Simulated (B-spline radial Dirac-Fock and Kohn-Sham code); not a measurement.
# Relativistic shifts of the levels of Fm⁹⁴⁺

System: the Fm⁹⁴⁺ ion, [He] 2s2 2p2.

Both columns are ΔSCF binding energies of the configuration average from a B-spline atomic structure program: non-relativistic Hartree-Fock with a point nucleus, and Dirac-Fock with a finite nucleus and the Coulomb interaction alone, averaged over the two j levels with weights 2j+1.

```csv
shell,Hartree-Fock (eV),Dirac-Fock (eV),shift (eV),shift (%)
1s,132045.7,156013.4,+23967.74,+18.15
2s,31751.0,39115.9,+7364.92,+23.20
2p,31499.4,34498.9,+2999.45,+9.52
```

Relativity binds 1s, 2s, 2p more strongly, among those listed most of all 2s in relative terms.

Values without a named source are computed, but for edge energies of neutral atoms, which are taken from tables.
